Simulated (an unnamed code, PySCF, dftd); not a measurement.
System: C₃H₆O, charge 0, singlet. C3H6O (SMILES C(CC)=O).
B3LYP-D3(BJ)/def2-TZVP minimum from the unnamed code:
```
C
H 1 1.0974
H 1 1.0974 2 104.64
C 1 1.5046 2 106.76 3 -112.95
O 4 1.2036 1 124.95 2 -124.25
H 4 1.1116 5 120.34 1 -180.00
C 1 1.5207 2 111.77 3 121.15
H 7 1.0900 1 110.90 2 -178.90
H 7 1.0900 8 107.31 1 121.26
H 7 1.0903 8 108.46 9 116.98
```

Quantity: enthalpy of formation at 298 K (by atomisation, with ideal-gas terms from PySCF's Hessian at B3LYP-D3(BJ)/def2-TZVP and the atoms' measured values of the G2/97 table; no spin-orbit terms), in kJ/mol. UHF or UKS for unpaired electrons; spin-orbit terms are left out. Correlated methods leave the cores frozen. Rows without X2C or -DK are non-relativistic. CBS(X,Y): correlation extrapolated as X^-3, Hartree-Fock from the larger set. A bracket is a step between two methods taken in the basis named. The functionals are non-relativistic, so their misses hold any scalar relativity. Double hybrids freeze cores in their MP2 part. 'core' is core correlation in cc-pwCVTZ, 'X2C' scalar relativity in cc-pVTZ-DK, both at CCSD(T). For partners of very few electrons the exact lower level stands in for a higher one.

Measured: -44.4 kcal/mol, -185.6 kJ/mol (CRC Handbook, as tabulated in the package chemicals); atomic spin-orbit terms, which the calculations lack, would raise the computed values.

| level | program | enthalpy of formation at 298 K (kJ/mol) | error against that value |
|---|---|---|---|
| HF/cc-pVQZ | unnamed code | 885.9 | 1071.5 |
| PBE-D3(BJ)/def2-TZVPD | unnamed code + dftd3 | -287.0 | -101.4 |
| B3LYP-D4/def2-TZVPD | unnamed code + dftd4 | -185.5 | 0.1 |
| B2PLYP-D3(BJ)/def2-TZVPD | unnamed code + dftd3 | -151.9 | 33.7 |
| CCSD/cc-pVTZ | unnamed code | -29.8 | 155.8 |
| CCSD/cc-pVQZ | unnamed code | -80.4 | 105.2 |
| CCSD(T)/cc-pVDZ | unnamed code | 95.6 | 281.2 |
| CCSDT(Q)/cc-pVDZ | unnamed code | 92.4 | 278.0 |
| CCSD(T)/CBS(cc-pVTZ,cc-pVQZ) + [CCSDT(Q) - CCSD(T)]/cc-pVDZ + core + X2C | unnamed code | -194.5 | -8.9 |
